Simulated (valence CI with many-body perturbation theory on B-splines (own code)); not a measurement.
Results of a calculation; reference values are marked as such.
## Run record, Hs³⁵⁺

Method: valence CI with perturbative core correlation (CI+MBPT): five valence electrons over a frozen Dirac-Fock core [Xe] 4f14, a basis of 6 s, 6 p, 5 d, 5 f, 1 g functions for each j, with the one-electron correlation potential Σ1 (screened to all orders), the two-electron term Σ2, the three-electron term Σ3, Breit, model QED; selected single and double excitations, second order for the rest, scaled by the run's own slope (own B-spline code, finite nucleus).

Command, and the settings that its task file holds:

```sh
python run_cv.py task.json out
```

```
atom Hs  Z=108  mass_number=269  rms_radius_fm=5.9666
core [Xe] 4f14
valence 5d5
avg = 1
basis = S
breit = 1
cap = 10000
capref = 1200
cscale = 1
de = 0.0
dress = 0
eps = 2e-08
extrap = 1
h = 0.27
hh = 1
l2 = 3
lcore = 6
maxit = 60
n2 = 5
natural = 1
nlev = 21
nno = [3, 3, 3, 3, 1]
nroot = 26
nsp = [3, 3, 2, 2, 0]
pt2 = 1
qed = 1
rpa = 1
s1 = 0.9
s2 = 1
s3 = 1
screen = 1
tol = 2e-05
whole = 1
```

It took 2.3 min on 1 thread of Arm Neoverse N1, with other jobs on the host.

Log. The first blocks belong to the next ion, which gives the ionisation energy. Fields: 2J, parity (1 odd), roots, reference size, generating configurations, candidates as configurations/state functions, variational space P, stored matrix elements, Davidson steps; e2 is the range of second-order energies in hartree. The first line gives the box (bohr), its intervals, the orbitals and the steps of their self-consistent field. Window is the range of levels sought, series limit the energy at which the first omitted orbital would enter, core excitation an estimate of the first excitation out of the core, left out the lowest levels not solved, and shifts from estimates the range by which levels moved from their first estimate, all in cm⁻¹.

```
rmax 5.2 intervals 58 orbitals 40 references ['5d5', '5d4 5f', '5d4 6s', '5d4 6p', '5d3 5f2'] scf 5 t 2.6
2J=0 par=0 roots 2 ref 7 generators 4 cand 1152/2061 P 593/1000 nnz 0 it 0
2J=0 par=0 roots 2 ref 7 generators 11 cand 4319/10154 P 1060/2003 nnz 0 it 5
   second order: generators 15 cand 6205/14849 e2 -0.00002 -0.00001
reference levels 446, estimated 31, window 529821 1/cm; series limit 3189606, core excitation 1207041
2J=5 par=0 roots 7 ref 24 generators 10 cand 5710/162536 P 297/3503 nnz 2.9e+06 it 5
2J=5 par=0 roots 7 ref 24 generators 16 cand 7658/218382 P 781/9963 nnz 2e+07 it 7
   second order: generators 28 cand 9426/307004 e2 -0.00070 -0.00029
2J=7 par=0 roots 6 ref 20 generators 9 cand 5700/176695 P 242/3474 nnz 3.1e+06 it 4
2J=7 par=0 roots 6 ref 20 generators 14 cand 7666/240861 P 654/9998 nnz 2.1e+07 it 7
   second order: generators 26 cand 10432/356073 e2 -0.00081 -0.00048
2J=3 par=0 roots 5 ref 19 generators 8 cand 5689/124647 P 350/3520 nnz 2.8e+06 it 5
2J=3 par=0 roots 5 ref 19 generators 12 cand 7597/165619 P 924/9991 nnz 2e+07 it 7
   second order: generators 26 cand 10217/238875 e2 -0.00033 -0.00022
2J=11 par=0 roots 3 ref 7 generators 7 cand 5465/145027 P 342/3480 nnz 3e+06 it 4
2J=11 par=0 roots 3 ref 7 generators 12 cand 6406/177688 P 887/9990 nnz 2.1e+07 it 5
   second order: generators 21 cand 9103/310163 e2 -0.00019 -0.00017
2J=9 par=0 roots 4 ref 14 generators 7 cand 5623/168994 P 294/3518 nnz 3.1e+06 it 5
2J=9 par=0 roots 4 ref 14 generators 9 cand 6566/203262 P 735/9987 nnz 2.2e+07 it 8
   second order: generators 22 cand 9367/343579 e2 -0.00040 -0.00029
2J=1 par=0 roots 3 ref 13 generators 7 cand 5462/66807 P 537/3507 nnz 2.7e+06 it 4
2J=1 par=0 roots 3 ref 13 generators 12 cand 7306/88076 P 1470/9982 nnz 1.4e+07 it 5
   second order: generators 20 cand 9567/124340 e2 -0.00007 -0.00005
2J=13 par=0 roots 1 ref 3 generators 2 cand 3006/78516 P 376/3498 nnz 3.5e+06 it 4
2J=13 par=0 roots 1 ref 3 generators 6 cand 5807/139138 P 852/7563 nnz 1.2e+07 it 5
   second order: generators 11 cand 7110/209977 e2 -0.00008 -0.00008
left out: unestimated 767995, estimated 732174, shifts from estimates -270 to 22
operators 8.4
```

The Davidson iterations converged.

No measured spectrum was set against this ion. As an estimate, large intervals hold to a few tenths of a per cent, small ones and those within an open d or f shell to about a per cent. Only levels of the ground parity were solved; by the run's estimate the other parity begins above the list, which can be wrong where configurations are misplaced.

```
Valence energy                            : -237.0883 hartree
Ionisation energy                         : 1180.7 eV (NIST: 1180 ± 5 eV (theoretical))
Reference configurations for the orbitals : 5d5, 5d4 5f, 5d4 6s, 5d4 6p, 5d3 5f2
Radial orbitals                           : 40
Box radius                                : 5.235 bohr
Largest variational space                 : 9998
Lowest levels                             : (5d3/2^4 5d5/2) J=5/2 0, (5d3/2^3 5d5/2^2) J=5/2 [a] 217600, (5d3/2^3 5d5/2^2) J=7/2 [a] 245820, (5d3/2^3 5d5/2^2) J=3/2 [a] 249620, (5d3/2^3 5d5/2^2) J=11/2 253110, (5d3/2^3 5d5/2^2) J=9/2 263710, (5d3/2^3 5d5/2^2) J=5/2 [b] 271990, (5d3/2^3 5d5/2^2) J=1/2 281330, (5d3/2^3 5d5/2^2) J=7/2 [b] 282030, (5d3/2^3 5d5/2^2) J=3/2 [b] 325160, (5d3/2^2 5d5/2^3) J=5/2 [a] 460640, (5d3/2^2 5d5/2^3) J=7/2 [a] 482920, (5d3/2^2 5d5/2^3) J=11/2 487700, (5d3/2^2 5d5/2^3) J=9/2 [a] 490660 cm⁻¹
```

Levels are named by their leading jj configuration (3d3/2^4 stands for four electrons in 3d with j = 3/2), which in mixed levels can hold well under half, so a name can repeat and another be missing. Letters in brackets count levels of one name in rising energy.
